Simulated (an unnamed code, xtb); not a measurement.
Ranking isomers of C5H4BrF

5 gas-phase structures of C5H4BrF, from a drawn sample of its isomers (lower ones may exist). Each was relaxed with GFN2-xTB:

A. `F/C=C1/CC=C1Br`, a singlet
B. `FC1=C/C(=C/Br)C1`, a singlet
C. `F[C@@H]1C=CC=C1Br`, a singlet
D. `F/C=C1/C=C(Br)C1`, a singlet
E. `FC1=CC=C(Br)C1`, a singlet

Make a reasoned guess at their ranking by r2SCAN-D4/def2-SVP single-point energy.

Calculated order at r2SCAN-D4/def2-SVP: E (0.0), C (8.5), B (24.7), D (27.2), A (28.8) kcal/mol.

Energies above the lowest of each column, in kcal/mol; the last columns are at B3LYP/def2-SVP geometries and were run for some of them only (a dash: not run or not comparable):

| structure | GFN2-xTB | HF/STO-3G | r2SCAN-D4/def2-SVP | B3LYP/def2-SVP | CCSD(T)/def2-SVP + ΔMP2/def2-TZVPP |
| --- | --- | --- | --- | --- | --- |
| E | 0.0 | 0.0 | 0.0 | 0.0 | 0.0 |
| C | 9.5 | 10.0 | 8.5 | 7.3 | 4.4 |
| B | 26.1 | 30.6 | 24.7 | 23.1 | 24.3 |
| D | 27.1 | 34.0 | 27.2 | – | – |
| A | 29.1 | 34.9 | 28.8 | – | – |

Every level run on E puts it lowest or level with the lowest. Frequencies (GFN2-xTB) were run for B, C, E alone. ΔMP2 is the change of the MP2 energy from the smaller to the larger basis.

Over these structures GFN2-xTB departs from r2SCAN-D4/def2-SVP by 0.6 kcal/mol on average once a common shift is removed. The r2SCAN-D4/def2-SVP energy: about 1.7 s on a shared host (unnamed code).

Hardware for the timed runs behind this: 4 threads of Arm Neoverse V2. The machines were shared, and the unnamed code was a development build.
